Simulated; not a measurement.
Consider the formal exchange of groups at the Al–Si bond: `C[Si](C)(C)[Al]([F])[F]` + propene → `C=[CH][Al]([F])[F]` + tetramethylsilane.

Gas-phase electronic energies from the program, PBE0-D4/def2-TZVP geometries. CCSD(T)/CBS adds triple-zeta CCSD(T) − MP2 to the extrapolated MP2 energy (def2 sets, frozen cores). DFT in def2-TZVPP. Each species was taken in one conformer, which may not be the lowest.

```csv
species,B2PLYP energy (Eh)
`C[Si](C)(C)[Al]([F])[F]`,-851.24333
`C=CC`,-117.83486
`C=[CH][Al]([F])[F]`,-520.11507
`C[Si](C)(C)C`,-448.97897
```

(1) Work out ΔE.

Largest T1 diagnostic among the species: 0.013.

Answers

(1) ΔE = (-520.11507) + (-448.97897) − (-851.24333) − (-117.83486) = -0.01585 Eh = -41.6 kJ/mol. CCSD(T)/CBS gives -43.0 kJ/mol.

At CCSD(T), def2-SVP lies +12.4 kJ/mol from the extrapolated value and def2-TZVPP +0.0 kJ/mol. From BLYP to BHLYP (50 % exact exchange), in def2-TZVPP and without D4, ΔE moves by −9.6 kJ/mol.

Wall times of runs on species here: PBE0-D4/def2-TZVP vibrational analysis (3 runs), 38 s to 1.9 min each. They ran on 2 threads of AMD EPYC 7R13 (where recorded), plus one NVIDIA H100 GPU for one of the runs. Some shared hosts and GPUs; development build.
